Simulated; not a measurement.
Task: Coulomb parameter of the 6d shell of the hassium ion Hs2+ in the model configuration [Rn] 5f14 6d3.5 7s1 7p1.5, as a second difference U = [E(n + 0.25) + E(n - 0.25) - 2 E(n)] / (0.25)^2 with all orbitals relaxed. "Bare": the charge of the atom changes with n. "Screened": the 7p shell takes up the change at fixed total charge, which measures U(6d,6d) + U(7p,7p) - 2 U(6d,7p). All-electron calculation, scalar-relativistic Kohn-Sham, BLYP, spin-unpolarised, spherical densities, finite nucleus; Fermi nuclear charge, rms radius 5.97 fm (estimated from 0.836 A^(1/3) + 0.57 fm). Program: a radial shooting solver on a logarithmic mesh with Libxc functionals. Estimate both.

Result: U(bare) = 10.734 eV, U(screened by 7p) = 1.675 eV, against the Slater integral F0(6d,6d) = 13.538 eV with frozen orbitals.

Run times: 5 timed runs behind this needed 0.2 s of wall time each, on one thread (processor not recorded).
